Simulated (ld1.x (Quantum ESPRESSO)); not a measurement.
# Varying the PAW potential for U (Z = 92)

Base potential:

U, PAW, made with ld1.x (Quantum ESPRESSO) 7.5 (BLYP, non-relativistic). Core [Xe] 4f14, reference 5d10 5f4 6s2 6p6 6d0 7s2 7p0. Waves: 6s (bound): rcut 2.20, rcutus 2.45 bohr; 7s (bound): rcut 2.20, rcutus 2.45 bohr; 6p (bound): rcut 2.50, rcutus 3.30 bohr; 7p (bound, empty): rcut 2.50, rcutus 3.30 bohr; 5d (bound): rcut 1.30, rcutus 1.60 bohr; 6d (bound, empty): rcut 1.30, rcutus 1.60 bohr; 5f (bound): rcut 1.50, rcutus 1.80 bohr; 5f channel at 0.2 Ry: rcut 1.50, rcutus 1.80 bohr. Local part: all-electron potential smoothed inside 1.40 bohr (lloc = -1). Core correction: Bessel-smoothed model core inside 1.45 bohr. Augmentation charge: PSQ, inside the norm-conserving radii.

Cutoffs, loose and tight: the cutoffs (Ry, on a coarse ladder) from which the occupation-weighted sum of valence levels, in a spherical-Bessel basis at the reference potential, stays within 10 and 1 mRy of its value at 400 Ry. They do not see the model core or the augmentation charge, which bear on the density cutoff. Test errors are all-electron minus pseudo excitation energies from the reference, over the configurations 5d10 5f3 6s2 6p6 6d1 7s2 7p0; 5d10 5f3 6s2 6p6 6d1 7s1 7p0; 5d10 5f3 6s2 6p6 6d1 7s0 7p0; 5d10 5f3 6s2 6p6 6d1 7s1 7p1; 5d10 5f2 6s2 6p6 6d0 7s0 7p0; 5d10 5f3 6s2 6p6 6d2 7s1 7p0; 5d10 5f3 6s2 6p6 6d1 7s0 7p2. A dash means not determined; rows that change the core or the reference have their own tests. The largest error is taken over the tests solved by every variant that gives reliable tests at all: 5d10 5f3 6s2 6p6 6d1 7s0 7p0; 5d10 5f3 6s2 6p6 6d1 7s1 7p0; 5d10 5f3 6s2 6p6 6d1 7s1 7p1; 5d10 5f3 6s2 6p6 6d1 7s2 7p0.

Cutoffs are not given where the Bessel-basis levels miss the radial ones by over 6 mRy, ghosts where they miss by over 20 mRy; a channel whose overlap is not positive is not tested.

A file whose overlap is not positive is unfit for use, and its test errors describe a broken file.

| change | outcome | cutoff, loose | cutoff, tight | bound ghosts | largest test error (meV) |
| --- | --- | --- | --- | --- | --- |
| base | generated, overlap not positive | – | – | not determined (overlap not positive) | -242 |
| local potential all-electron potential smoothed inside 1.48 bohr (lloc = -1) | generated, overlap not positive | – | – | not determined (overlap not positive) | test run stopped at test 4 of 7 (negative rho), 3 before it not solved |
| local potential all-electron potential smoothed inside 2.30 bohr (lloc = -1) | generated, overlap not positive | – | – | not determined (overlap not positive) | test run stopped at test 1 of 7 (negative rho) |
| local potential all-electron potential smoothed inside 2.68 bohr (lloc = -1) | generated, overlap not positive | – | – | not determined (overlap not positive) | test run stopped at test 1 of 7 (negative rho) |
| local potential all-electron potential smoothed inside 3.36 bohr (lloc = -1) | generated, overlap not positive | – | – | not determined (overlap not positive) | test run stopped at test 2 of 7 (negative rho), 1 before it not solved |

(1) What comes out with this change to the base: local potential all-electron potential smoothed inside 1.72 bohr (lloc = -1)?

(2) What comes out with this change to the base: local potential all-electron potential smoothed inside 3.78 bohr (lloc = -1)?

Results:

(1) outcome: failed: compute_chi: n is too large. Cause: near the origin the numerical χ = (ε − T − V_loc)φ did not join its small-r series within 0.05 bohr.

(2) outcome: generated; cutoff, loose: 70 Ry; cutoff, tight: 100 Ry; bound ghosts: none; largest test error (meV): test run stopped at test 3 of 7 (negative rho), 2 before it not solved.

Reading the sweep of the rcloc (base included, trends over the rows without a ghost): The generation fails at 1.72 bohr.

Run times: 7 timed runs behind this (1 unconverged or failed) lasted 0.71 to 5.7 s of wall time each (median 3.9 s), on one thread (processor not recorded).
